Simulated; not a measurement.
Coupled-cluster diagnostics for TiCp2(SMe)2 (C₁₂H₁₆S₂Ti).

Geometry of the singlet (PBE-D4/def2-SVP):

```xyz
31

C     1.000   -0.400    2.540
C     2.020    0.345    1.881
C     2.648   -0.515    0.931
C     1.988   -1.772    0.972
C     0.967   -1.702    1.973
C     1.428    1.791   -0.725
C     0.037    2.042   -0.661
C    -0.619    1.112   -1.531
C     0.375    0.297   -2.134
C     1.639    0.690   -1.617
C    -1.985   -1.948   -1.482
C    -2.882    1.322    0.645
S    -0.401   -2.244   -0.632
S    -1.561    0.386    1.499
Ti    0.393   -0.145    0.225
H     0.338   -0.023    3.327
H     2.290    1.386    2.097
H     3.491   -0.252    0.283
H     2.214   -2.643    0.345
H     0.265   -2.501    2.231
H     2.206    2.335   -0.178
H    -0.448    2.808   -0.045
H    -1.696    1.052   -1.715
H     0.206   -0.518   -2.845
H     2.604    0.249   -1.890
H    -2.702   -1.485   -0.774
H    -2.386   -2.929   -1.807
H    -1.891   -1.301   -2.380
H    -3.695    1.471    1.383
H    -3.300    0.770   -0.220
H    -2.542    2.322    0.305
```

Correlated methods freeze 27 core orbitals; core or outer-core shells of Ti are correlated, in sets that lack core-valence functions. Another isomer (singlet) lies 0.66 eV lower at PBE0-D4/def2-TZVP; other spin states weren't run for this one.

Estimate the CCSD(T) correlation energy, the shares of MP2 and (T), T1 and the reference's ⟨S²⟩ for: charge 0, singlet, own geometry in def2-SVP; and the rough time on 2 threads of AMD EPYC 7R13 on a shared host and a share (18 GiB) of an NVIDIA H100 80GB HBM3.


| state | basis | correlation (eV) | MP2 share (%) | (T) share (%) | T1 | ⟨S²⟩ (pure) | wall time |
| --- | --- | --- | --- | --- | --- | --- | --- |
| charge 0, singlet, own geometry | def2-SVP | -67.904 | 92.9 | 5.3 | 0.019 | 0.00 (0.00) | 33 s |
Customary marks for T1 are 0.02 (closed shells), 0.045 (open shells) and about 0.05 (3d metals). T1 stays under 0.02 throughout.
